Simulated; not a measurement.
Reaction: H2BO2 (SMILES [O]BO, doublet) → H2BO2 (SMILES [B](O)O, doublet)
Each species at its own B3LYP-D3(BJ)/def2-TZVP minimum, one conformer.

Wanted: isomerisation energy (enthalpy at 298 K, B3LYP-D3(BJ) rigid-rotor harmonic-oscillator terms), in kJ/mol. Open shells are spin-unrestricted; no spin-orbit coupling. CBS(X,Y): correlation extrapolated as X^-3, Hartree-Fock from the larger set. A bracket is a step between two methods taken in the basis named. Functionals run without relativity, which enters their misses. Double hybrids freeze cores in their MP2 part. '+ core + X2C': CCSD(T) terms for core correlation (cc-pwCVTZ) and scalar relativity (cc-pVTZ-DK).

CCSD(T)/CBS(cc-pVTZ,cc-pVQZ) + [CCSDT(Q) - CCSD(T)]/cc-pVDZ + core + X2C gives -16.4 kJ/mol.

### Question
How far off this value is PBE/def2-TZVPD, in which direction, and which of these levels come nearer: r2SCAN/def2-TZVPD, B3LYP/def2-TZVPD, PBE0/def2-TZVPD, wB97M-V/def2-TZVPD, B2PLYP/def2-TZVPD, CCSD(T)/CBS(cc-pVTZ,cc-pVQZ) + core + X2C?

### Answer
PBE gives -10.2 kJ/mol, 6.2 kJ/mol above it. Differences of the others: r2SCAN/def2-TZVPD 7.9; B3LYP/def2-TZVPD 16.1; PBE0/def2-TZVPD 5.5; wB97M-V/def2-TZVPD 14.3; B2PLYP/def2-TZVPD 5.7; CCSD(T)/CBS(cc-pVTZ,cc-pVQZ) + core + X2C -0.6 kJ/mol. Nearer than PBE: PBE0/def2-TZVPD, B2PLYP/def2-TZVPD, CCSD(T)/CBS(cc-pVTZ,cc-pVQZ) + core + X2C.
